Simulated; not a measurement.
Polarisability of the radium ion Ra3+, [Hg] 6p5, at imaginary frequency. Method: non-relativistic Kohn-Sham, LB94 model potential, spin-unpolarised, spherical densities, point nucleus; relativity is left out, which matters for an element this heavy; computed with a radial shooting solver on a logarithmic mesh with Libxc functionals. Response by self-consistent Sternheimer equations with the Hartree and adiabatic LDA kernel.

w (hartree)  alpha1(iw) (bohr^3)
0.00266                    11.53
0.0143                     11.53
0.0360                     11.51
0.0697                     11.45
0.118                      11.29
0.186                      10.95
0.280                      10.31
0.413                      9.202
0.605                      7.566
0.892                      5.574
1.35                       3.641
2.12                       2.123
3.59                       1.078
6.94                      0.4174
17.5                      0.1001

Static values: alpha1 = 11.53 bohr^3 (1.709 angstrom^3; uncoupled 20.33). C6 = 89.84, triple-dipole C9 = 737.0 atomic units. One-pole (London) frequency 4 C6 / (3 alpha1^2) = 0.901 hartree, against 1.632 for minus the highest occupied eigenvalue.

Run time: the run behind this took 5.8 s of wall time on one thread (processor not recorded).
